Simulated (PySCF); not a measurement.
Isomers of C8H13FO, mass 144.095 u with the commonest isotopes. Level of theory: PBE0/pcSseg-1 in PySCF (dipole) on a GFN2-xTB geometry, gas phase. One conformer each, none proved a minimum here; rigid rotors.

Question: Order these by rotational constant C, largest first.
A. `[CH3:1]/[CH:2]=[C:3](/[C:4](=[O:5])[F:6])[C:7]([CH3:8])([CH3:9])[CH3:10]` with C2–C3–C4–O5 156°
B. `[CH3:1][CH2:2][O:3][CH2:4][C:5]1=[CH:6][C@@:7]([CH3:8])([F:9])[CH2:10]1` with C1–C2–O3–C4 -179°, C2–O3–C4–C5 68°, O3–C4–C5–C6 -126°
C. `[CH3:1][O:2][C@@:3]12[CH2:4][CH2:5][CH2:6][CH2:7][C@:8]1([F:9])[CH2:10]2` with C1–O2–C3–C4 -77°, O2–C3–C4–C5 128°, C3–C4–C5–C6 52°, C4–C5–C6–C7 -68°, C5–C6–C7–C8 49°
D. `[CH3:1][CH:2]([CH3:3])[C@@:4]1([CH3:5])[CH2:6][C@H:7]1[C:8](=[O:9])[F:10]` with C1–C2–C4–C5 -58°, C6–C7–C8–O9 -163°

Answer: C (1015 MHz), D (883.2 MHz), A (818.7 MHz), B (582.3 MHz).

Question: Order these by rotational constant B, smallest first.
A. `[CH3:1][CH:2]([CH3:3])[C@@:4]1([CH3:5])[CH2:6][C@H:7]1[C:8](=[O:9])[F:10]` with C1–C2–C4–C5 -58°, C6–C7–C8–O9 -163°
B. `[CH3:1][C@@H:2]1[CH2:3][CH2:4][C@@:5]([CH3:6])([C:7](=[O:8])[F:9])[CH2:10]1` with C4–C5–C7–O8 2°, C1–C2–C3–C4 -164°, C2–C3–C4–C5 31°, C3–C4–C5–C6 113°, C4–C5–C10–C2 -17°
C. `[CH3:1][CH2:2][O:3][CH2:4][C:5]1=[CH:6][C@@:7]([CH3:8])([F:9])[CH2:10]1` with C1–C2–O3–C4 -179°, C2–O3–C4–C5 68°, O3–C4–C5–C6 -126°
D. `[CH3:1]/[CH:2]=[C:3](/[C:4](=[O:5])[F:6])[C:7]([CH3:8])([CH3:9])[CH3:10]` with C2–C3–C4–O5 156°
E. `[CH3:1][O:2][C@@:3]12[CH2:4][CH2:5][CH2:6][CH2:7][C@:8]1([F:9])[CH2:10]2` with C1–O2–C3–C4 -77°, O2–C3–C4–C5 128°, C3–C4–C5–C6 52°, C4–C5–C6–C7 -68°, C5–C6–C7–C8 49°

Answer: C (642.9 MHz), B (912.6 MHz), A (986.6 MHz), D (1238 MHz), E (1309 MHz).

Question: Order these by dipole moment, smallest first.
A. `[CH3:1][O:2][C@@:3]12[CH2:4][CH2:5][CH2:6][CH2:7][C@:8]1([F:9])[CH2:10]2` with C1–O2–C3–C4 -77°, O2–C3–C4–C5 128°, C3–C4–C5–C6 52°, C4–C5–C6–C7 -68°, C5–C6–C7–C8 49°
B. `[CH3:1][C@@H:2]1[CH2:3][CH2:4][C@@:5]([CH3:6])([C:7](=[O:8])[F:9])[CH2:10]1` with C4–C5–C7–O8 2°, C1–C2–C3–C4 -164°, C2–C3–C4–C5 31°, C3–C4–C5–C6 113°, C4–C5–C10–C2 -17°
C. `[CH3:1][CH2:2][O:3][CH2:4][C:5]1=[CH:6][C@@:7]([CH3:8])([F:9])[CH2:10]1` with C1–C2–O3–C4 -179°, C2–O3–C4–C5 68°, O3–C4–C5–C6 -126°
D. `[CH3:1][CH:2]([CH3:3])[C@@:4]1([CH3:5])[CH2:6][C@H:7]1[C:8](=[O:9])[F:10]` with C1–C2–C4–C5 -58°, C6–C7–C8–O9 -163°

Answer: C (1.56 D), A (2.34 D), B (3.15 D), D (3.82 D).

| SMILES | point group | Ia (u·Å²) | Ib (u·Å²) | Ic (u·Å²) | κ | μa (D) | μb (D) | μc (D) |
| --- | --- | --- | --- | --- | --- | --- | --- | --- |
| CC(C)[C@@]1(C)C[C@H]1C(=O)F | C1 | 264.12 | 512.25 | 572.24 | -0.80 | 3.38 | 1.71 | 0.52 |
| CO[C@@]12CCCC[C@]1(F)C2 | C1 | 277.90 | 386.09 | 497.93 | -0.27 | 1.94 | 1.19 | 0.55 |
| C/C=C(/C(=O)F)C(C)(C)C | C1 | 333.34 | 408.11 | 617.30 | 0.20 | 3.36 | 2.03 | 0.10 |
| CCOCC1=C[C@@](C)(F)C1 | C1 | 181.64 | 786.06 | 867.85 | -0.94 | 0.09 | 1.43 | 0.62 |
| C[C@@H]1CC[C@@](C)(C(=O)F)C1 | C1 | 239.86 | 553.79 | 569.83 | -0.96 | 2.43 | 0.79 | 1.84 |

Cost: 5 timed runs behind this (PBE0/pcSseg-1 NMR shielding; inputs of 23 atoms) took 62 s to 3.6 min of wall time each (median 2.3 min), on one thread of Arm Neoverse V2 or Intel Xeon at 2.5 GHz (where recorded). Some hosts were shared with other jobs.
